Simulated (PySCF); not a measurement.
Species: C2H6GeSi.
Numbering: `[CH:1]#[C:2][GeH2:3][SiH3:4]` (hydrogens: H5 on C1; H6, H7 on Ge3; H8, H9, H10 on Si4)

Geometry (GFN2-xTB, Å), atoms numbered from 1 in this order:
```
atom  x, y, z in Å
C1     2.028   -1.803    0.666
C2     1.467   -0.821    0.255
Ge3    0.511    0.695   -0.383
Si4   -1.799    0.506   -0.068
H5     2.530   -2.657    1.023
H6     0.975    0.827   -1.815
H7     1.186    1.859    0.304
H8    -2.283   -0.739   -0.664
H9    -2.117    0.505    1.360
H10   -2.490    1.630   -0.701
```

A PySCF run (density fitting, gas phase, GFN2-xTB geometry) gave HOMO -9.21 eV, LUMO 0.84 eV, dipole 0.75 D.

Question: Which of these levels was it?
A. PBE0/cc-pVDZ
B. OPBE/pcSseg-1
C. B97-D/6-31G
D. CAM-B3LYP/def2-SVPD

Answer: D. It is CAM-B3LYP/def2-SVPD. All candidates on this geometry:

```tsv
level and settings	kind	basis functions	SCF cycles	E (Eh)	HOMO (eV)	LUMO (eV)	dipole (D)
OPBE/pcSseg-1, energy threshold 1e-06 Eh	GGA	129	8	-2446.5133	-6.74	-0.77	0.69
B97-D/6-31G	GGA	70	12	-2446.7843	-6.45	-0.39	0.67
PBE0/cc-pVDZ, grid level 1	global hybrid	103	9	-2445.7152	-7.76	0.16	0.70
CAM-B3LYP/def2-SVPD	range-separated hybrid	150	11	-2445.9030	-9.21	0.84	0.75
```

The nearest other candidate, by the summed differences of HOMO and LUMO, is PBE0/cc-pVDZ: its HOMO differs by +1.45 eV and its LUMO by -0.68 eV. B97-D ran without the empirical dispersion term, which would shift the total energy alone. Cycle counts include a coarse-grid stage where the run had one.

Cost: 4 timed runs behind this (inputs of 10 atoms) took 13 to 30 s of wall time each, on one thread (processor not recorded). For example: TDDFT CAM-B3LYP/def2-SVPD, 13 s; PBE0/cc-pVDZ indirect spin-spin coupling, 22 s; OPBE/pcSseg-1 NMR shielding, 30 s. This isn't a like-for-like benchmark.
